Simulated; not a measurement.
The input (input.yaml):

```yaml
crystal:
  periodic: [false, false, false]
  atoms:
    - { symbol: Al, position_ang: [0.0, 0.0, 0.0] }
    - { symbol: O, position_ang: [0.0, 0.0, 2.13] }
    - { symbol: Si, position_ang: [-1.3147, -0.4067, 3.0936] }
    - { symbol: H, position_ang: [-2.239, -1.2403, 2.3304] }
    - { symbol: H, position_ang: [-0.8506, -1.1432, 4.2657] }
    - { symbol: H, position_ang: [-1.9987, 0.8095, 3.5233] }
    - { symbol: O, position_ang: [1.5415, 0.0, -0.89] }
    - { symbol: H, position_ang: [1.8414, -0.9519, -1.0449] }
    - { symbol: O, position_ang: [-1.5415, 0.0, -0.89] }
    - { symbol: H, position_ang: [-2.0512, -0.8467, -0.6815] }
    - { symbol: Cl, position_ang: [0.1134, 2.3983, 0.7978] }
    - { symbol: H, position_ang: [0.0597, 1.263, 1.9417] }
basis:
  gaussian: { orbitals: def2-SVP }
hamiltonian:
  xc: pbe
  dispersion: d4
relax:
  f_tol: 0.15
  max_steps: 25
  restrain:
    - { distance: [0, 10], at: 3.43, k: 30.0 }
    - { distance: [11, 1], at: 2.21, k: 30.0 }
    - { distance: [0, 1], at: 1.78, k: 30.0 }
    - { distance: [11, 10], at: 1.37, k: 30.0 }
```

Command:

```bash
$ dft run input.yaml --threads 4 --pin off --max-ram 5120MiB --backend cpu --events-out ev --progress --plain --runs-dir out
```

Hardware: 4 threads of Arm Neoverse V1, with other jobs on the host.

Q: Roughly how long does this run take, and how much memory?

A: 21 s, with a peak of 0.18 GiB, for 10 ionic steps.
